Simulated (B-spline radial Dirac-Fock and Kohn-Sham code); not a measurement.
## Elastic scattering of 108 keV positrons by neutral radium

Level of theory: relativistic (Dirac) partial waves in the static field of the Dirac-Fock atom, without polarisation or absorption potentials; a radial B-spline solver.

Input file task.json (cfg lists n, l and occupation; rrms is the nuclear radius in fm):

```json
{"items": [{
  "Z": 88,
  "q": 0,
  "cfg": [[1, 0, 2], [2, 0, 2], [2, 1, 6], [3, 0, 2], [3, 1, 6], [3, 2, 10], [4, 0, 2], [4, 1, 6], [4, 2, 10], [4, 3, 14], [5, 0, 2], [5, 1, 6], [5, 2, 10], [6, 0, 2], [6, 1, 6], [7, 0, 2]],
  "A": 226,
  "rrms": 5.7211,
  "do": "elastic",
  "energies": [[108000.0, 1]],
  "theta": [0, 1, 2, 3, 5, 7, 10, 15, 20, 25, 30, 40, 50, 60, 70, 80, 90, 100, 110, 120, 130, 140, 150, 160, 170, 180]
}]}
```

Command: `python xray2_run.py task.json out`

```csv
θ (°),dσ/dΩ (Å²/sr),Sherman function
0,535,0.000
1,54.9,0.000
2,10.9,0.000
3,3.54,0.000
5,0.745,0.000
7,0.250,0.001
10,0.0757,0.001
15,0.0185,0.002
20,0.00651,0.003
25,0.00290,0.004
30,0.00149,0.005
40,0.000510,0.008
50,0.000222,0.011
60,0.000114,0.014
70,6.57e-05,0.017
80,4.14e-05,0.019
90,2.81e-05,0.020
100,2.02e-05,0.021
110,1.53e-05,0.020
120,1.22e-05,0.019
130,1.01e-05,0.018
140,8.64e-06,0.015
150,7.70e-06,0.012
160,7.10e-06,0.008
170,6.76e-06,0.004
180,6.66e-06,0.000
```

Question: What integrated cross sections go with this distribution?

Answer: The total elastic cross section is 0.285 Å², the first transport cross section 0.00101 Å² and the second, weighted with (3/2) sin²θ, 0.00252 Å². The mean deflection is ⟨1 − cos θ⟩ = 0.00356, and 0.030 % of the collisions scatter beyond 90°.

Values without a named source are computed, but for edge energies of neutral atoms, which are taken from tables.
